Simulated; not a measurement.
Reactions of `F[CH2][GaH][SnH3]`.

Isolated molecules relaxed with PBE0-D4/def2-TZVP; ΔE leaves out vibrations. CCSD(T)/CBS is the MP2 limit (def2-TZVPP, def2-QZVPP) plus CCSD(T) − MP2 in def2-TZVPP, frozen cores. Elements past krypton have def2 core potentials. For Ga, Ge, I, Sn outer-core shells are correlated without core-valence functions, which leaves a few kJ/mol of doubt a bond. Scalar relativity is left out up to krypton. Each species was taken in one conformer, which may not be the lowest.

(1) Order these by ΔE at CCSD(T)/CBS, lowest first. (An estimate is asked.)
A. `F[CH2][GaH][SnH3]` + `F[CH]1[O][GeH2]1` → `[SnH3][CH]1[O][GeH2]1` + `F[CH2][GaH][F]`
B. `F[CH2][GaH][SnH3]` + `N[SiH2]S` → `[NH2][GaH][CH2]F` + `S[SiH2][SnH3]`
C. `F[CH2][GaH][SnH3]` + `CN[SiH3]` → `CN([SiH3])CF` + `[GaH2][SnH3]`
D. `F[CH2][GaH][SnH3]` + `BI` → `[GaH2][SnH3]` + `FCBI`

Largest T1 diagnostic: 0.015, for `F[CH]1[O][GeH2]1`.

Results:

(1) A (-84.2 kJ/mol), D (-22.4 kJ/mol), C (+0.9 kJ/mol), B (+30.1 kJ/mol).

Wall-clock times of runs on species here: PBE0-D4/def2-TZVP vibrational analysis (9 runs), 7.5 s to 5.2 min each. They ran on 2 to 4 threads of Arm Neoverse V1 or Arm Neoverse V2 (where recorded). Some shared hosts; development build.
